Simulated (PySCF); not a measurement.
**How methods differ on the ionisation energy of At⁷⁴⁺**

At⁷⁴⁺ [Ne] 3s1 (2S) → At⁷⁵⁺ [Ne] (1S), as a difference of total energies. Computed with PySCF 2.14 in an even-tempered Gaussian basis (17 s from 25 bohr⁻², ratio 2.5; 12 p from 32 bohr⁻², ratio 2.5; 4 d from 120 bohr⁻², ratio 2.7; 4 f from 170 bohr⁻², ratio 2.7), with scalar relativity by spin-free X2C-1e. Correlated levels: outer shells: 1s2 frozen; virtual orbitals above 40 to 60 times the deepest correlated orbital energy dropped. The calculations carry no spin-orbit coupling.

```tsv
method	ionisation energy (eV)
UHF	10003.2
MP2 (outer shells)	10004.0
SCS-MP2 (outer shells)	10003.9
CCSD (outer shells)	10004.0
CCSD(T) (outer shells)	10004.0
```

Breit and QED terms and the two-electron picture change are absent.

For comparison: 9990 ± 90 eV (theoretical estimate listed by NIST; NIST Atomic Spectra Database, ionization energies).
